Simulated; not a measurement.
Results of a calculation; reference values are marked as such.
Ionisation of the uranium ion U2+, [Rn] 5f4, to U3+, [Rn] 5f3, under several functionals. Scalar-relativistic Kohn-Sham, spin-polarised, spherical densities, point nucleus; open shells are filled with parallel spins first (spin-orbit coupling, left out, can overturn this in heavy ions); a radial shooting solver on a logarithmic mesh with Libxc functionals.

| functional | E(U2+) (hartree) | Exc (hartree) | IE (eV) | -e(HOMO) (eV) | <r> HOMO (bohr) | IE error (eV) |
|---|---|---|---|---|---|---|
| PBEsol | -27971.6601 | -465.0864 | 20.177 | 14.123 | 1.521 | +0.377 |
| LDA (Slater exchange, VWN5 correlation) | -27964.5478 | -458.0476 | 20.341 | 14.285 | 1.522 | +0.541 |
| PBE | -27978.4942 | -471.8674 | 20.165 | 14.120 | 1.524 | +0.365 |
| RPBE | -27979.2332 | -472.6135 | 20.126 | 14.079 | 1.524 | +0.326 |
| HCTH/407 | -27993.0218 | -486.9297 | 20.809 | 14.635 | 1.489 | +1.009 |
| BP86 | -27981.2749 | -474.6270 | 20.217 | 14.165 | 1.520 | +0.417 |

NIST Atomic Spectra Database: 19.8 eV (measured). Closest: RPBE. The Delta-SCF values span 0.68 eV, the total energies 28.47 hartree. The highest occupied level is 5f. Open shells are spherical and high-spin; term and fine-structure splittings are not resolved. Spin-orbit splitting is averaged out at the scalar-relativistic level.

Timing: 12 timed runs behind this took 0.35 to 0.39 s of wall time each (median 0.36 s), on one thread of Intel Xeon Platinum 8375C. The hosts were shared, so the times are rough.
